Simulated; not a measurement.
trans-MnH(PMe3)(CO)4 (C7H10MnO4P). Total charge 0; quintet. Geometry PBE-D4/def2-SVP; atoms count from 1.

```tsv
atom	x (Å)	y (Å)	z (Å)
Mn1	-1.105	0.819	-1.093
H2	-2.118	1.851	-1.795
P3	0.539	-0.367	0.572
C4	-0.038	-2.060	1.014
C5	2.191	-0.669	-0.189
C6	0.945	0.394	2.202
H7	0.703	-2.611	1.628
H8	-0.233	-2.620	0.078
H9	-0.994	-1.982	1.569
H10	2.043	-1.198	-1.151
H11	2.673	0.305	-0.406
H12	2.852	-1.271	0.467
H13	1.392	1.394	2.034
H14	0.009	0.533	2.779
H15	1.650	-0.226	2.794
C16	-1.378	2.313	0.174
O17	-1.747	3.305	0.649
C18	-0.832	-0.728	-2.421
O19	-1.162	-1.095	-3.478
C20	0.406	1.822	-2.000
O21	0.783	2.597	-2.778
C22	-2.715	-0.163	-0.333
O23	-3.863	-0.342	-0.315
```

The charge 0 quintet is spin-contaminated (final ⟨S²⟩ up to 6.23, 6.00 for a pure state). The name describes the singlet; other states may take another shape. At PBE0-D4/def2-SVP a singlet of charge 0 lies 3.68 eV below the quintet, each at its own geometry.

(1) Estimate the Mulliken populations from the PBE0/def2-SVP orbitals of the program.

(2) Where does the spin sit?

(3) And the Mayer bond orders between heavy atoms (over 0.3)?

## Answers

(1) 
```
atom  charge (e)  spin (α − β)  d electrons
 Mn1       -0.25          3.78         5.43
  H2       -0.06         -0.15            –
  P3        0.11          0.05            –
  C4       -0.22          0.01            –
  C5       -0.22          0.01            –
  C6       -0.23          0.01            –
  H7        0.08          0.00            –
  H8        0.09          0.00            –
  H9        0.09          0.00            –
 H10        0.09          0.00            –
 H11        0.09          0.00            –
 H12        0.08          0.00            –
 H13        0.09          0.00            –
 H14        0.09          0.00            –
 H15        0.08          0.00            –
 C16        0.12         -0.03            –
 O17       -0.07         -0.01            –
 C18        0.05          0.10            –
 O19       -0.09          0.08            –
 C20        0.10          0.03            –
 O21       -0.07          0.04            –
 C22        0.10          0.04            –
 O23       -0.07          0.04            –
```
Mulliken values depend strongly on the basis.

(2) Summed by element: Mn 3.78, H -0.14, P 0.05, C 0.16, O 0.15, of 4 unpaired in all. Largest on single atoms: Mn1 3.78, H2 -0.15, C18 0.10.

(3) Mn1–P3 0.44 (2.62 Å); Mn1–C16 0.90 (1.98 Å); Mn1–C18 0.78 (2.06 Å); Mn1–C20 0.82 (2.03 Å); Mn1–C22 0.81 (2.03 Å); P3–C4 1.02 (1.84 Å); P3–C5 1.02 (1.84 Å); P3–C6 1.02 (1.84 Å); C16–O17 2.35 (1.16 Å); C18–O19 2.33 (1.17 Å); C20–O21 2.36 (1.16 Å); C22–O23 2.36 (1.16 Å).
